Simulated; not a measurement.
Task: Coulomb parameter of the 4f shell of the praseodymium ion Pr2+ in the model configuration [Xe] 4f2 5d1, as a second difference U = [E(n + 0.5) + E(n - 0.5) - 2 E(n)] / (0.5)^2 with all orbitals relaxed. "Bare": the charge of the atom changes with n. "Screened": the 5d shell takes up the change at fixed total charge, which measures U(4f,4f) + U(5d,5d) - 2 U(4f,5d). Method: scalar-relativistic Kohn-Sham, PBEsol, spin-unpolarised, spherical densities, finite nucleus; Fermi nuclear charge, rms radius 4.8919 fm; computed with a radial shooting solver on a logarithmic mesh with Libxc functionals. Estimate both.

Result: U(bare) = 15.849 eV, U(screened by 5d) = 4.425 eV, against the Slater integral F0(4f,4f) = 24.581 eV with frozen orbitals.

Time and hardware: 5 timed runs behind this took 0.17 to 0.18 s of wall time each (median 0.18 s), on one thread (processor not recorded).
